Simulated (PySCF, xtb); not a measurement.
DMAc (C4H9NO), SMILES CC(=O)N(C)C.

Harmonic wavenumbers (cm⁻¹) from GFN2-xTB (xtb 6.7.1) at its own minimum, in rising order: 71, 124, 160, 196, 226, 302, 395, 449, 551, 583, 774, 982, 997, 1025, 1052, 1092, 1115, 1161, 1278, 1372, 1385, 1397, 1429, 1458, 1466, 1473, 1481, 1489, 1492, 1725, 2930, 2959, 2977, 3009, 3021, 3024, 3033, 3039, 3065.

Task: What does B3LYP-D3(BJ)/def2-SVP run with PySCF 2.14.0 give at its own minimum? (The exact figures need the calculation; the answer reports its results.)

Result: 61, 111, 155, 187, 254, 325, 404, 471, 592, 599, 744, 971, 1020, 1034, 1073, 1117, 1168, 1196, 1304, 1366, 1411, 1427, 1440, 1451, 1460, 1470, 1478, 1480, 1531, 1784, 2995, 3005, 3041, 3046, 3062, 3118, 3170, 3175, 3179. Paired by order, the mean absolute difference is 34 cm⁻¹ and the zero-point energies are 79.7 and 81.3 kcal/mol.
